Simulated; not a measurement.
C2H6Bi, doublet, geometry from GFN2-xTB (such geometries of metal compounds can be far from the true shape) (the spin is typed, not shown lowest) (core potentials on Bi); HF/def2-SVP run with an electronic-structure code.

A correct input:

The program was given this input:
Input:
```yaml
crystal:
  periodic: [false, false, false]
  atoms:
    - {symbol: Bi, position_ang: [0.18951034, -0.01120082, 0.22849228]}
    - {symbol: C, position_ang: [0.43930174, 0.24144710, -2.02292596]}
    - {symbol: H, position_ang: [1.09379276, -0.52558650, -2.41820207]}
    - {symbol: H, position_ang: [0.86211018, 1.21236792, -2.24977673]}
    - {symbol: H, position_ang: [-0.52983395, 0.15832871, -2.49392906]}
    - {symbol: C, position_ang: [-2.07710886, -0.14445632, 0.04802055]}
    - {symbol: H, position_ang: [-2.34362728, -0.98072930, -0.58528282]}
    - {symbol: H, position_ang: [-2.46230744, 0.76550277, -0.39350579]}
    - {symbol: H, position_ang: [-2.52264953, -0.28215982, 1.02526925]}
basis:
  gaussian:
    orbitals: def2-SVP
hamiltonian:
  xc: hf
magnetization: {spin_polarized: true, initial_magnetization: 1}
```

It converges to -292.70045 Eh.

Edit:
Input:
```diff
   gaussian:
-    orbitals: def2-SVP
+  orbitals: def2-SVP
 hamiltonian:
```

Q: Predict the outcome of the edited job.

A: The block under gaussian lost its indent. The program stops before any SCF cycle: `Error: YAML parse error: error: line 14 column 11: 'gaussian:' is empty; name the basis at 'orbitals', or remove the key`.

Edit:
```diff
 magnetization: {spin_polarized: true, initial_magnetization: 1}
+accuracy: tight
```

Q: What does the program do after this edit?

A: accuracy has a value that isn't offered. The program stops before any SCF cycle: `Error: YAML parse error: error: line 19 column 1: unknown variant 'tight', expected one of low, medium, high`.

Edit:
```diff
-    - {symbol: H, position_ang: [0.86211018, 1.21236792, -2.24977673]}
+    - {symbol: H, position_ang: [0.56614427, 0.53272335, -2.09098119]}
```

Q: Predict the outcome of the edited job.

A: Two atoms were placed far too close. The run ends without an error, but with the wrong result: -289.72454 Eh against -292.70045 Eh for the correct input (2.98 Eh).

Edit:
```diff
 magnetization: {spin_polarized: true, initial_magnetization: 1}
+scf:
+  occupations: {method: fixed}
```

Q: Predict the outcome of the edited job.

A: A plane-wave key was typed in a Gaussian-basis run. The program stops before any SCF cycle: `Error: invalid value for 'basis.gaussian': such a run doesn't read scf.occupations; remove what it names`.
